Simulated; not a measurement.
Input:

Input:
```yaml
crystal:
  periodic: [false, false, false]
  atoms:
    - {symbol: Rb, position_ang: [-0.00000000, -0.00000000, -0.90239267]}
    - {symbol: Cl, position_ang: [0.00000000, 0.00000000, 1.96403109]}
basis:
  gaussian:
    orbitals: def2-TZVP
hamiltonian:
  xc: {name: SVWN5}
relax: {f_tol: 0.003, max_steps: 100}
```

Which total energy does the run end on?

-482.80601 Eh (SVWN5/def2-TZVP). The basis has 70 functions.
